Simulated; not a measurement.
Results of a calculation; reference values are marked as such.
Q: The thorium ion Th2+ is in [Rn] 5f1 7s1. Code: a radial shooting solver on a logarithmic mesh with Libxc functionals. Model: scalar-relativistic Kohn-Sham, LDA (Slater exchange, Perdew-Wang correlation), spin-polarised, spherical densities, finite nucleus; Fermi nuclear charge, rms radius of each element as measured or else 0.836 A^(1/3) + 0.57 fm. Open shells are filled with parallel spins first. One electron is removed from 6s, 7s, 5f, 6p in turn, with full relaxation. Which removal costs least, and what does each cost?

A: 7s 18.471 eV; 5f 21.706 eV; 6p 40.333 eV; 6s 63.277 eV. The 7s electron leaves first.

Run times: 5 timed runs behind this took 0.4 to 0.43 s of wall time each (median 0.42 s), on one thread (processor not recorded).
